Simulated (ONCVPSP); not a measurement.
# Wu-Cohen ONCV dataset for uranium, scalar-relativistic all-electron reference.

| Item | Value |
| --- | --- |
| Element | U |
| Generator | ONCVPSP 4.0.1 |
| Type | optimised norm-conserving Vanderbilt (ONCV) |
| Functional | Wu-Cohen |
| Relativity | scalar-relativistic |
| Frozen core | [Xe] 4f14 5d10 |
| Valence charge | 14 |
| Reference configuration | 5f3 6s2 6p6 6d1 7s1.5 7p0.5 |
| Partial waves | 6s+7s: rc 2.15 bohr, ncon 3, nbas 7, qcut 5 1/bohr, 2 projectors; 6p+7p: rc 2.75 bohr, ncon 4, nbas 8, qcut 6.3 1/bohr, 2 projectors; 6d: rc 3.50 bohr, ncon 3, nbas 8, qcut 5.1 1/bohr, 2 projectors, debl 2.5 Ha; 5f: rc 1.25 bohr, ncon 3, nbas 8, qcut 8.4 1/bohr, 2 projectors, debl 3.9 Ha |
| Local potential | polynomial inside 1.20 bohr (lpopt 1, dvloc0 4 Ha) |
| Core correction | Teter function fitted to the true core (icmod 2), fcfact 0.3 |

- Cutoffs needed: 158 Ha and 251 Ha (the cutoffs (Ha) at which the residual kinetic energy of the hardest occupied pseudo-wave falls to 1 and 0.1 mHa per electron)
- Ghost test: ghosts flagged at negative energy: s at -22.4 eV; GHOST(+) flagged for p at 61.8 eV; a true bound ghost makes a file unfit for plane-wave use
- Largest excitation error: -11 meV (all-electron minus pseudo) for 5f3 6s2 6p6 6d1 7s0 7p0, out of 4 test configurations
- rms error of d²Exc/dni dnj: 4.65 mHa without and 0.98 mHa with the model core

Cost: the ONCVPSP run behind this took 7.8 s of wall time on one thread (processor not recorded).
